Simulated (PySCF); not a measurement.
B(H)3(SH2) (BH₅S), SMILES B.S (of its parts, which are bonded in the computed structure), neutral, multiplicity 1. The structure is a stationary point at PBE0-D3(BJ)/def2-TZVP.

All values below come from PySCF with PBE0-D3(BJ)/def2-TZVP.

Harmonic wavenumbers (cm⁻¹): 248, 433, 493, 563, 869, 943, 1103, 1149, 1156, 1215, 2472, 2551, 2581, 2685, 2697. Rotational constants (GHz): 67.35, 11.14, 11.04; symmetry number 1.

Q: Work out the zero-point energy and the ideal-gas rigid-rotor harmonic-oscillator thermochemistry at 298.15 K and 1 atm.

A: ZPE = ½ Σ hcν = ½ × 21157 cm⁻¹ = 126.55 kJ/mol. H − E(el) = 140.05 kJ/mol. Entropy in J/(mol K): translation 157.00, rotation 88.65, vibration 17.85, total 263.50. G − E(el) = 61.49 kJ/mol. Cp = 64.57 J/(mol K).
